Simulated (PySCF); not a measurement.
Geometry (Å), atoms numbered from 1 in this order:
```xyz
17

Zr   -0.067    0.007    0.002
N    -0.052    0.060    2.305
C    -0.009    0.117    3.454
C     0.050    0.205    4.894
H     1.100    0.286    5.212
H    -0.398   -0.692    5.344
H    -0.497    1.098    5.231
N    -0.050   -0.070   -2.299
C    -0.019   -0.129   -3.448
C     0.035   -0.212   -4.889
H    -0.706    0.471   -5.329
H    -0.190   -1.241   -5.204
H     1.041    0.063   -5.237
Cl    2.296   -0.297   -0.328
Cl   -2.424    0.304   -0.355
Cl    0.232    2.373    0.310
Cl   -0.369   -2.346    0.394
```

PySCF 2.14 calculation with geometry: PBE0-D3(BJ)/def2-SVP and PBE0/pcSseg-1 (def2-TZVP on Zr) with gauge-including orbitals; equivalent nuclei averaged, single conformer, scalar relativity only through the core potential, gas phase.

Shifts are taken against calculated references (same method and geometry level): 13C (184.41 ppm), 1H (31.27 ppm) against TMS; 15N (265.67 ppm) against NH3; 35Cl (943.27 ppm) vs HCl.

| atoms | nucleus | count | δ (ppm) |
| --- | --- | --- | --- |
| C4/C10 | 13C | 2 | ? |
| H5/H6/H7/H11/H12/H13 | 1H | 6 | ? |
| Cl14/Cl15/Cl16/Cl17 | 35Cl | 4 | 502 |
| C3/C9 | 13C | 2 | 130.2 |
| N2/N8 | 15N | 2 | 253.8 |

Estimate the values marked ?.

Results:


- C4/C10: 1.6 ppm, carbon bonded to C, 3 H
- H5/H6/H7/H11/H12/H13: 2.27 ppm, hydrogen on a carbon bonded to C

Zr is described by an effective core potential, so it has no shielding of its own here; spin–orbit effects on the atoms bonded to it, which can be large, are absent, and the values of these neighbours are rough. Shifts are as computed, not scaled to solution data. Of 1211 compounds with measured shifts, 218 miss one by over three times the rms of a fit or turn the order of signals round; such compounds aren't used in these exercises. Experimental scales use liquid or dissolved standards, which lie at an offset from isolated NH3 (liquid NH3: subtract about 20 ppm). Unscaled 15N shifts of sp2 nitrogen come out 20 to 40 ppm too high even then.

Run time: the PBE0/pcSseg-1 Zr:def2-TZVP NMR shielding run behind this (17 atoms in its input) took 1.8 min (wall time) on one thread of Arm Neoverse V2, with a peak memory of 1.5 GiB. The host was shared with other jobs.
